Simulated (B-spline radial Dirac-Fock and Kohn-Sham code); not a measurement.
# Electron momentum distribution of Md³⁺: Compton profiles

System: Md³⁺ in the configuration [Rn] 5f12, inside a Watson sphere of charge -3 and radius 1.8 Å (a model of the Madelung potential; inside it an electron's potential energy is raised by 24.0 eV).

The computed values come from a radial atomic solver: the impulse approximation on relativistic Hartree-Fock (Dirac-Fock) wave functions, averaged over the configuration. pz is in atomic units of momentum; subshell profiles are per electron, for a selection of subshells; open shells are spread over both j values by their weights.

| pz | J total | J 3p3/2 | J 5p3/2 | J 6s1/2 | J 6p3/2 |
| --- | --- | --- | --- | --- | --- |
| 0.88 | 8.329 | 0.0337 | 0.143 | 0.201 | 0.273 |
| 1.2 | 7.505 | 0.0337 | 0.139 | 0.106 | 0.172 |
| 1.6 | 6.617 | 0.0337 | 0.129 | 0.0508 | 0.0747 |
| 2.2 | 5.691 | 0.0337 | 0.105 | 0.0387 | 0.0216 |
| 3.1 | 4.523 | 0.0335 | 0.0608 | 0.0294 | 0.0169 |
| 4.2 | 3.251 | 0.0331 | 0.0238 | 0.00976 | 0.00921 |
| 5.7 | 2.268 | 0.0320 | 0.0118 | 0.00471 | 0.00227 |
| 7.8 | 1.664 | 0.0289 | 0.0101 | 0.00313 | 0.00170 |
| 11 | 1.062 | 0.0214 | 0.00276 | 0.000668 | 0.000533 |
| 15 | 0.6255 | 0.0116 | 0.00129 | 0.000526 | 0.000195 |
| 20 | 0.3616 | 0.00419 | 0.000864 | 0.000150 | 0.000138 |
| 27 | 0.1898 | 0.00159 | 0.000189 | 5.75e-05 | 3.02e-05 |
| 37 | 0.08921 | 0.00144 | 9.01e-05 | 3.75e-05 | 1.37e-05 |

Task: What is the peak value J(0), and which subshell contributes most to it?

Result: J(0) = 9.453. The 6p3/2 subshell gives the largest part, 16 %.

Mean momentum ⟨p⟩ by subshell (a.u.): 1s1/2 135, 2s1/2 47.9, 2p1/2 61.5, 2p3/2 46.2, 3s1/2 23.2, 3p1/2 27.6, 3p3/2 23.0, 3d3/2 27.6, 3d5/2 26.4, 4s1/2 12.5, 4p1/2 14.1, 4p3/2 12.2, 4d3/2 13.8, 4d5/2 13.3, 4f5/2 14.8, 4f7/2 14.5, 5s1/2 6.48, 5p1/2 7.00, 5p3/2 6.10, 5d3/2 6.28, 5d5/2 6.03, 5f5/2 5.10, 5f7/2 4.94, 6s1/2 2.73, 6p1/2 2.80, 6p3/2 2.27.
